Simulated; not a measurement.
One start relaxed at several levels (unnamed code in def2-TZVP; the program runs unrestricted): CrO, multiplicity 3.

```xyz
2

Cr    -0.0095     0.0213    -0.9123
O      0.0095    -0.0213     0.9123
```
Charge 0, spin multiplicity 3.

Bonds are judged by distance (1.2 times the sum of covalent radii, 1.32 for bridging hydrogen, 1.5 where pieces are held stiffly; atoms across a flat four-ring of two O, N, S or halogen bridges, and doubly bridged s-block atoms, are not joined).

The multiplicity alone is fixed; the levels may sit in different spatial states. CCSD(T) was run as well and is left out as doubtful (T1 = 0.098).

| level | first stationary point | lowering from it (kcal/mol) | final structure | point group | Cr–O bonds (Å) | lowest mode (cm⁻¹) | rough cost (core-s, shared machine) |
|---|---|---|---|---|---|---|---|
| PBE | minimum | 0.0 | same bonds | C∞v | 1.572 | 1000 | 60 |
| r2SCAN | minimum | 0.0 | same bonds | C∞v | 1.572 | 998 | 200 |
| B3LYP (VWN5) | minimum | 0.0 | same bonds | C∞v | 1.577 | 979 | 90 |
| PBE0 | minimum | 0.0 | same bonds | C∞v | 1.568 | 983 | 100 |

PBE: At this level the state lies 18.0 kcal/mol above the end found at multiplicity 5.
PBE: <S²> is 2.64 against 2.00 for a pure state, so the energy is that of a mixture of spin states.
r2SCAN: At this level the state lies 25.3 kcal/mol above the end found at multiplicity 5, a state with doubts of its own.
r2SCAN: <S²> is 2.87 against 2.00 for a pure state, so the energy is that of a mixture of spin states.
B3LYP (VWN5): At this level the state lies 18.2 kcal/mol above the end found at multiplicity 5, a state with doubts of its own.
B3LYP (VWN5): <S²> is 2.82 against 2.00 for a pure state, so the energy is that of a mixture of spin states.
PBE0: At this level the state lies 24.1 kcal/mol above the end found at multiplicity 5, a state with doubts of its own.
PBE0: <S²> is 2.93 against 2.00 for a pure state, so the energy is that of a mixture of spin states.
